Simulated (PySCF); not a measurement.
**Nuclear repulsion and electron count by hand**

System: O$_{2}$Si, charge +1, doublet, at a GFN2-xTB geometry (a state made from the parent by changing its charge; the spin is typed, not shown lowest). Level: B3LYP/def2-TZVP (PySCF). Sums are taken with unrounded values, so a last digit can differ.

Coordinates (Å):

```
atom         x         y         z
----  --------  --------  --------
O1    -1.48962   0.17688  -0.04245
Si2   -0.00492  -0.05454   0.03993
O3     1.49822  -0.08144  -0.02742
```

**Question.** Work out the nuclear repulsion energy and the numbers of alpha and beta electrons.

**Answer.** In atomic units each pair adds Z_i Z_j / r_ij, with r in bohr (1 bohr = 0.529177 Å).
| pair | r (Å) | r (bohr) | Z_i Z_j | term (Eh) |
|---|---|---|---|---|
| O1-Si2 | 1.5049 | 2.8438 | 112 | 39.3837 |
| O1-O3 | 2.9990 | 5.6673 | 64 | 11.2928 |
| Si2-O3 | 1.5049 | 2.8438 | 112 | 39.3837 |
The sum is 90.0602 Eh; PySCF gives 90.0602 Eh. The atomic numbers add up to 30, so at charge +1 there are 29 electrons; multiplicity 2 means 1 unpaired, so 15 alpha and 14 beta.
